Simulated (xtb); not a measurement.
xtb input (GFN2-xTB):

```bash
xtb mol.xyz --gfn 2 --ohess tight --chrg -1 --uhf 0
```
mol.xyz:
```
3

C     -0.25512052     0.27724128    -0.21730611
S      1.36812288     0.02588446     0.03984414
H     -1.04096697    -0.29427267     0.22843758
```

Output:

```
           -------------------------------------------------
          |                Calculation Setup                |
           -------------------------------------------------

           -------------------------------------------------
          |                 G F N 2 - x T B                 |
           -------------------------------------------------

        Reference                      10.1021/acs.jctc.8b01176
      * Hamiltonian:
        H0-scaling (s, p, d)           1.850000    2.230000    2.230000
        zeta-weighting                 0.500000
      * Dispersion:
        s8                             2.700000
        a1                             0.520000
        a2                             5.000000
        s9                             5.000000
      * Repulsion:
        kExp                           1.500000    1.000000
        rExp                           1.000000
      * Coulomb:
        alpha                          2.000000
        third order                    shell-resolved
        anisotropic                    true
        a3                             3.000000
        a5                             4.000000
        cn-shift                       1.200000
        cn-exp                         4.000000
        max-rad                        5.000000

          ...................................................
          :                      SETUP                      :
          :.................................................:
          :  # basis functions                  15          :
          :  # atomic orbitals                  14          :
          :  # shells                            6          :
          :  # electrons                        12          :
          :  max. iterations                   250          :
          :  Hamiltonian                  GFN2-xTB          :
          :  restarted?                      false          :
          :  GBSA solvation                  false          :
          :  PC potential                    false          :
          :  electronic temp.          300.0000000     K    :
          :  accuracy                    1.0000000          :
          :  -> integral cutoff          0.2500000E+02      :
          :  -> integral neglect         0.1000000E-07      :
          :  -> SCF convergence          0.1000000E-05 Eh   :
          :  -> wf. convergence          0.1000000E-03 e    :
          :  Broyden damping             0.4000000          :
          :  net charge                         -1          :
          :  unpaired electrons                  0          :
          ...................................................

 iter      E             dE          RMSdq      gap      omega  full diag
   1     -5.9285418 -0.592854E+01  0.105E+01    1.18       0.0  T
   2     -5.9616490 -0.331072E-01  0.600E+00    0.74       1.0  T
   3     -5.9995309 -0.378819E-01  0.486E+00    0.99       1.0  T
   4     -6.0200100 -0.204790E-01  0.118E+00    0.81       1.0  T
   5     -6.0199151  0.948842E-04  0.574E-01    0.82       1.0  T
   6     -6.0203171 -0.402011E-03  0.144E-01    0.80       1.0  T
[...]
     1   6 C    2.859 --     2 S    1.889     3 H    0.969
     2  16 S    1.905 --     1 C    1.889
     3   1 H    0.985 --     1 C    0.969
 ---------------------------------------------------------------------------

Topologies differ in total number of bonds
Writing topology from bond orders to xtbtopo.mol
Molecule has the following symmetry elements: (sigma)
It seems to be the Cs point group

molecular dipole:
                 x           y           z       tot (Debye)
 q only:       -1.434      -0.012      -0.070
   full:       -1.637      -0.361       0.211       4.294
molecular quadrupole (traceless):
                xx          xy          yy          xz          yz          zz
 q only:       -4.621      -0.024       2.282      -0.277       0.171       2.339
  q+dip:       -5.677       0.618       2.746      -0.876       0.509       2.930
   full:       -5.715       0.627       2.546      -0.920       1.630       3.169

           -------------------------------------------------
          |                Geometry Summary                 |
           -------------------------------------------------

      molecular mass/u    :       45.0834641
   center of mass at/Å    :        0.8317515       0.0780866      -0.0197522
  moments of inertia/u·Å² :        0.1070776E+01   0.2692402E+02   0.2799479E+02
rotational constants/cm⁻¹ :        0.1574338E+02   0.6261187E+00   0.6021703E+00

           -------------------------------------------------
          |               Frequency Printout                |
           -------------------------------------------------
 projected vibrational frequencies (cm⁻¹)
eigval :       -0.00    -0.00    -0.00     0.00     0.00     0.00
eigval :      956.13  1189.97  2338.49
 reduced masses (amu)
   1: 12.41   2: 27.94   3: 29.89   4: 14.44   5: 24.71   6:  3.92   7: 17.56   8:  2.55
   9:  1.82
 IR intensities (km·mol⁻¹)
   1: 15.28   2: 15.87   3:  9.03   4: 26.56   5: 17.17   6:  2.11   7:  4.37   8:  3.57
   9:631.64
 Raman intensities (Ä⁴*amu⁻¹)
   1:  0.00   2:  0.00   3:  0.00   4:  0.00   5:  0.00   6:  0.00   7:  0.00   8:  0.00
   9:  0.00
 output can be read by thermo (or use thermo option).
 writing <g98.out> molden fake output.
 recommended (thermochemical) frequency scaling factor: 1.0
           -------------------------------------------------
          |             Thermodynamic Functions             |
           -------------------------------------------------

cs  symmetry found (for desy threshold:  0.10E+00) used in thermo

          ...................................................
          :                      SETUP                      :
          :.................................................:
          :  # frequencies                           3      :
          :  # imaginary freq.                       0      :
          :  linear?                             false      :
          :  only rotor calc.                    false      :
          :  symmetry                               cs      :
          :  rotational number                       1      :
          :  scaling factor                  1.0000000      :
          :  rotor cutoff                   50.0000000 cm⁻¹ :
          :  imag. cutoff                  -20.0000000 cm⁻¹ :
          :.................................................:

    mode    ω/cm⁻¹     T·S(HO)/kcal·mol⁻¹    T·S(FR)/kcal·mol⁻¹   T·S(vib)
   ------------------------------------------------------------------------
   ------------------------------------------------------------------------

   temp. (K)  partition function   enthalpy   heat capacity  entropy
                                   cal/mol     cal/K/mol   cal/K/mol   J/K/mol
 298.15  VIB   1.01                   38.400      0.642      0.155
         ROT  0.217E+04              888.752      2.981     18.248
         INT  0.220E+04              927.152      3.623     18.403
         TR   0.293E+27             1481.254      4.968     37.326
         TOT                        2408.4059     8.5915    55.7296   233.1725

       T/K    H(0)-H(T)+PV         H(T)/Eh          T*S/Eh         G(T)/Eh
   ------------------------------------------------------------------------
    298.15    0.383804E-02    0.140547E-01    0.264789E-01   -0.124242E-01
   ------------------------------------------------------------------------

         :::::::::::::::::::::::::::::::::::::::::::::::::::::
         ::                  THERMODYNAMIC                  ::
Note: The following floating-point exceptions are signalling: IEEE_DENORMAL
normal termination of xtb
         :::::::::::::::::::::::::::::::::::::::::::::::::::::
         :: total free energy          -6.002833426311 Eh   ::
         ::.................................................::
         :: total energy               -5.990409205630 Eh   ::
         :: zero point energy           0.010216656216 Eh   ::
         :: G(RRHO) w/o ZPVE           -0.022640876897 Eh   ::
         :: G(RRHO) contrib.           -0.012424220681 Eh   ::
         :::::::::::::::::::::::::::::::::::::::::::::::::::::

optimized geometry written to: xtbopt.xyz

           -------------------------------------------------
          | TOTAL ENERGY               -5.990409205630 Eh   |
          | TOTAL ENTHALPY             -5.976354510320 Eh   |
          | TOTAL FREE ENERGY          -6.002833426311 Eh   |
          | GRADIENT NORM               0.000254465728 Eh/α |
          | HOMO-LUMO GAP               1.160949961402 eV   |
           -------------------------------------------------

------------------------------------------------------------------------
------------------------------------------------------------------------
 total:
 SCF:
 ANC optimizer:
 analytical hessian:
```
